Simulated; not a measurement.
All-electron atom: the astatine ion At2+ in [Hg] 6p3. Method: Dirac Kohn-Sham, PBEsol, spin-unpolarised, spherical densities, point nucleus; open shells are shared between the two j in proportion to 2j + 1; speed of light set to 411.108 atomic units (3 times the physical value, a model run); computed with a radial shooting solver on a logarithmic mesh with Libxc functionals.

Spin-orbit splittings of the eigenvalues, e(l+1/2) - e(l-1/2), with zeta = 2 splitting/(2l+1) and mean radii in bohr:

| shell | occ. | splitting (eV) | zeta (eV) | <r> j=l-1/2 | <r> j=l+1/2 |
|---|---|---|---|---|---|
| 2p | 6 | 226.0 | 150.7 | 0.06195 | 0.06289 |
| 3p | 6 | ? | ? | 0.1759 | 0.1775 |
| 3d | 10 | 13.39 | 5.355 | 0.1544 | 0.1549 |
| 4p | 6 | 12.34 | 8.229 | 0.4036 | 0.4071 |
| 4d | 10 | 2.945 | 1.178 | 0.4083 | 0.4095 |
| 4f | 14 | 0.7646 | 0.2185 | 0.4100 | 0.4106 |
| 5p | 6 | 2.518 | 1.679 | 0.9234 | 0.9318 |
| 5d | 10 | 0.4416 | 0.1766 | 1.102 | 1.106 |
| 6p | 3 | 0.3266 | 0.2177 | 2.389 | 2.412 |

Estimate the 3p splitting.

Answer. 50.15 eV (zeta = 33.43 eV).

The calculation behind this took 0.18 s (wall time) on one thread (processor not recorded).
